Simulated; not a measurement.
The cobalt ion Co14+, 13 electrons, occupied as [Ne] 3s1.75 3p1 4s0.25 (fractional occupations, a model configuration).

All-electron calculation, non-relativistic Kohn-Sham, LDA (Slater exchange, Perdew-Zunger correlation), spin-unpolarised, spherical densities, point nucleus. Program: a radial shooting solver on a logarithmic mesh with Libxc functionals.

Energy parts (hartree):
part                       energy
total                 -1287.17166
kinetic                1286.21183
electron-nucleus      -2834.76020
Hartree                 304.23388
exchange-correlation    -42.85716

Orbitals (lengths in bohr, moments of r in powers of bohr):
| orbital | occ. | eigenvalue (hartree) | <r> |
|---|---|---|---|
| 1s | 2 | -292.5583 | 0.05699 |
| 2s | 2 | -48.61474 | 0.2563 |
| 2p | 6 | -44.52747 | 0.2234 |
| 3s | 1.75 | -16.93495 | 0.6615 |
| 3p | 1 | -15.64850 | 0.6507 |
| 3d | 0 | -13.69739 | 0.5993 |
| 4s | 0.25 | -8.43185 | 1.284 |
| 4p | 0 | -7.92849 | 1.297 |

The highest occupied level is 4s at -229.44 eV. The configuration is held as typed, so some empty levels lie below it. The electron density at the nucleus is 1.34e+04 e/bohr^3. The density falls to 0.001 e/bohr^3 at r = 2.00 bohr.

The run behind this took 0.06 s on one thread (processor not recorded).
